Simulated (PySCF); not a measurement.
## Excitation energy of Rn⁺ by level of theory

Rn⁺ [Xe] 4f14 5d10 6s2 6p5 (2P) → Rn⁺ [Xe] 4f14 5d10 6s1 6p6 (2S), as a difference of total energies. Computed with PySCF 2.14 in x2c-TZVPPall with one added diffuse shell each of s, p, d, f type (12s8p7d4f, 99 functions), with scalar relativity by spin-free X2C-1e. Correlated levels: valence: [Xe] 4f14 5d10 frozen; valence and next inner shell: [Kr] 4d10 4f14 frozen. The calculations carry no spin-orbit coupling.

```json
{"method": "UHF", "excitation energy (eV)": "17.166"}
{"method": "LDA", "excitation energy (eV)": "14.715"}
{"method": "PBE", "excitation energy (eV)": "14.698"}
{"method": "PBE0", "excitation energy (eV)": "15.335"}
{"method": "r2SCAN", "excitation energy (eV)": "15.135"}
{"method": "M06", "excitation energy (eV)": "14.689"}
{"method": "B97-3", "excitation energy (eV)": "15.363"}
{"method": "M06-L", "excitation energy (eV)": "14.738"}
{"method": "MP2 (valence)", "excitation energy (eV)": "15.344"}
{"method": "SCS-MP2 (valence)", "excitation energy (eV)": "15.109"}
{"method": "MP2 (valence and next inner shell)", "excitation energy (eV)": "14.654"}
{"method": "SCS-MP2 (valence and next inner shell)", "excitation energy (eV)": "14.505"}
```

Question: How much does correlation contribute at MP2 (valence and next inner shell)?

Answer: 14.654 − (17.166) = -2.512 eV, measured against UHF.

A first-order spin-orbit estimate (lowest level to lowest level, LS coupling) adds 1.121 eV.
